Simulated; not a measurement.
Problem. All-electron atom: the plutonium ion Pu27+ in [Kr] 4d10 4f14 5s2 5p5. All-electron calculation, scalar-relativistic Kohn-Sham, PBE, spin-polarised, spherical densities, point nucleus; open shells are filled with parallel spins first (spin-orbit coupling, left out, can overturn this in heavy ions). Program: a radial shooting solver on a logarithmic mesh with Libxc functionals. Some entries of the table are withheld. Estimate them.

orbital,occ.,eigenvalue (hartree),<1/r> (bohr^-1),<r^2> (bohr^2)
1s up,1,-4525.330,128.1,0.0002455
1s down,1,-4525.318,128.1,0.0002455
2s up,1,-874.7048,30.18,0.003658
2s down,1,-874.6982,30.18,0.003658
2p up,3,-725.1133,24.83,0.003315
2p down,3,-725.1033,24.83,0.003315
3s up,1,-241.7108,11.10,0.02341
3s down,1,-241.7029,11.10,0.02341
3p up,3,-200.4062,9.610,0.02533
3p down,3,-200.3974,9.610,0.02533
3d up,5,-166.0268,8.895,0.02111
3d down,5,-166.0183,8.895,0.02111
4s up,1,-80.99913,4.876,0.1066
4s down,1,-80.98557,4.876,0.1066
4p up,3,-67.42887,4.270,0.1246
4p down,3,-67.41449,4.270,0.1245
4d up,5,(1),3.872,0.1340
4d down,5,(2),3.873,0.1339
4f up,7,-40.57933,3.552,0.1277
4f down,7,-40.56189,3.553,0.1275
5s up,1,-35.97745,2.361,0.4039
5s down,1,-35.89903,2.364,0.4036
5p up,3,-31.20295,2.103,(3)
5p down,2,-31.11977,2.103,(4)

Solution. 
(1) 4d up eigenvalue (hartree): -54.29063
(2) 4d down eigenvalue (hartree): -54.27431
(3) 5p up <r^2> (bohr^2): 0.4821
(4) 5p down <r^2> (bohr^2): 0.4822

Timing: the run behind this needed 0.36 s of wall time on one thread (processor not recorded).
